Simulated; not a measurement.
Results of a calculation; reference values are marked as such.
Np67+, 26 electrons, occupied as [Ar] 3d8.

Code: a radial shooting solver on a logarithmic mesh with Libxc functionals. Model: Dirac Kohn-Sham, LB94 model potential, spin-unpolarised, spherical densities, finite nucleus; open shells fill j = l - 1/2 first; Fermi nuclear charge, rms radius 5.7436 fm.

Energy parts (eV):
part                   energy
kinetic             842451.09
electron-nucleus  -1591567.38
Hartree              91139.99
(The LB94 potential has no energy functional, so no total or exchange-correlation energy is given.)

Orbitals (lengths in bohr, moments of r in powers of bohr):
orbital  occ.  eigenvalue (eV)      <r^2>
1s1/2       2        -123812.2  0.0002534
2s1/2       2        -26960.39   0.003697
2p1/2       2        -26241.63   0.002532
2p3/2       4        -22142.76   0.003675
3s1/2       2        -9943.307    0.02286
3p1/2       2        -9627.440    0.02034
3p3/2       4        -8620.176    0.02564
3d3/2       4        -8139.449    0.01888
3d5/2       4        -7929.477    0.02027
4s1/2       0        -5087.889    0.08444
4p1/2       0        -4951.531    0.08112
4p3/2       0        -4577.055    0.09540

The highest occupied level is 3d5/2 at -7929.5 eV. The density falls to 0.001 e/bohr^3 at r = 0.50 bohr. For comparison, the ionisation energy in NIST's Atomic Spectra Database is 7950 eV (theoretical). In exact Kohn-Sham theory the highest level is minus the ionisation energy; the functional's error, spin-orbit coupling or QED terms that a run lacks, the filling of open shells and the uncertainty of a tabulated value can all part the two.

Beside tabulated values, note that spin-unpolarised runs miss the spin-polarisation part of the exchange energy of open shells.

Time and hardware: the run behind this took 0.16 s of wall time on one thread (processor not recorded).
